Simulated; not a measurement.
Dy VI, 61 electrons, occupied as [Xe] 4f6 6p1 (not the ground configuration). Calculated with a radial shooting solver on a logarithmic mesh with Libxc functionals: scalar-relativistic Kohn-Sham, BLYP, spin-polarised, spherical densities, finite nucleus; open shells are filled with parallel spins first (spin-orbit coupling, left out, can overturn this in heavy ions); Fermi nuclear charge, rms radius 5.2218 fm.

X-ray form factor f0, the Fourier transform of the density (f0(0) = 61):

sin(theta)/lambda (1/angstrom)  f0 (electrons)
0.05                                    60.359
0.1                                     58.605
0.15                                    56.115
0.2                                     53.256
0.25                                    50.264
0.3                                     47.270
0.4                                     41.615
0.5                                     36.747
0.6                                     32.716
0.8                                     26.459
1                                       21.893
1.25                                    18.086
1.5                                     15.656
2                                       12.126

Run time: the calculation behind this needed 0.26 s on one thread (processor not recorded).
